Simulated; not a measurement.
Geometry optimisation, RHF/def2-SVP.

The input (input.yaml):

```yaml
crystal:
  periodic: [false, false, false]
  atoms:
    - { symbol: C, position_ang: [0.25875, 2.51335, -0.26058] }
    - { symbol: C, position_ang: [0.51249, 1.3552, -0.02486] }
    - { symbol: B, position_ang: [0.82055, -0.07492, 0.26913] }
    - { symbol: Si, position_ang: [-0.56735, -1.44567, 0.01839] }
    - { symbol: H, position_ang: [0.02791, 3.51805, -0.47191] }
    - { symbol: H, position_ang: [1.9026, -0.3292, 0.64739] }
    - { symbol: H, position_ang: [-1.04356, -1.52423, -1.37236] }
    - { symbol: H, position_ang: [-0.14365, -2.813, 0.35934] }
    - { symbol: H, position_ang: [-1.76774, -1.19959, 0.83546] }
basis:
  gaussian: { orbitals: def2-SVP }
hamiltonian:
  xc: hf
relax:
  f_tol: 0.015
  max_steps: 40
```

Launched with:

```bash
$ dft run input.yaml --threads 1 --pin off --max-ram 2048MiB --backend cpu --events-out ev --progress --plain --runs-dir out
```

Question: Where does it end, and by what steps?

Answer: The run converged. After 5 steps the energy has fallen by 0.117 eV; Si4 moved furthest, 0.07 Å.

```json
{"step": "0", "energy less start (eV)": "0.0000", "largest force component (eV/Å)": "1.833", "accepted": "yes"}
{"step": "1", "energy less start (eV)": "-0.1060", "largest force component (eV/Å)": "0.348", "accepted": "yes"}
{"step": "2", "energy less start (eV)": "-0.1163", "largest force component (eV/Å)": "0.050", "accepted": "yes"}
{"step": "3", "energy less start (eV)": "-0.1166", "largest force component (eV/Å)": "0.040", "accepted": "yes"}
{"step": "4", "energy less start (eV)": "-0.1169", "largest force component (eV/Å)": "0.024", "accepted": "yes"}
{"step": "5", "energy less start (eV)": "-0.1169", "largest force component (eV/Å)": "0.007", "accepted": "yes"}
```

```xyz
9
Properties=species:S:1:pos:R:3
C 0.253 2.537 -0.266
C 0.525 1.392 -0.024
B 0.837 -0.074 0.275
Si -0.609 -1.501 0.014
H 0.017 3.555 -0.480
H 1.939 -0.346 0.658
H -1.043 -1.519 -1.408
H -0.130 -2.859 0.372
H -1.789 -1.184 0.859
```

Run time: 19 s on 1 thread of Intel(R) Xeon(R) Processor @ 2.70GHz, with other jobs on the host, peak memory 0.15 GiB.
